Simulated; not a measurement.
```yaml
crystal:
  periodic: [false, false, false]
  atoms:
    - {symbol: Au, position_ang: [0.101687, 0.005510, -1.196572]}
    - {symbol: Au, position_ang: [-2.382090, -0.453383, -0.065187]}
    - {symbol: Au, position_ang: [2.358694, 0.452071, 0.341489]}
    - {symbol: Au, position_ang: [0.441504, -2.379419, 0.165803]}
    - {symbol: Au, position_ang: [-0.465006, 2.378170, 0.110939]}
    - {symbol: Cl, position_ang: [-1.877123, -2.752544, -0.006505]}
    - {symbol: Cl, position_ang: [1.849010, 2.751025, 0.336145]}
    - {symbol: Cl, position_ang: [-2.757700, 1.871352, -0.067999]}
    - {symbol: Cl, position_ang: [2.731025, -1.872791, 0.381887]}
basis:
  gaussian: {orbitals: def2-TZVP, initial_orbitals: start.molden}
total_charge: 1
hamiltonian: {xc: {name: wB97X-V}}
scf: {omitted_lower_state_checks: [starts]}
output: {orbitals: {seedname: orbitals}}
```

The file start.molden holds the orbitals of an earlier run on this structure, at another level or in another basis.

```sh
$ dft run in.yaml --threads 4 --pin off --events-out ev --progress --plain --max-ram 4787MiB
```

Does this run fit into the memory that it is given?

No. It has 348 basis functions, and the program plans for 6 GiB where 5 GiB are given.

Cost: the wB97X-V/def2-TZVP single point behind this (9 atoms in its input) lasted 7 s of wall time on 4 threads of Arm Neoverse V1. The host was shared, and the program was a development build.
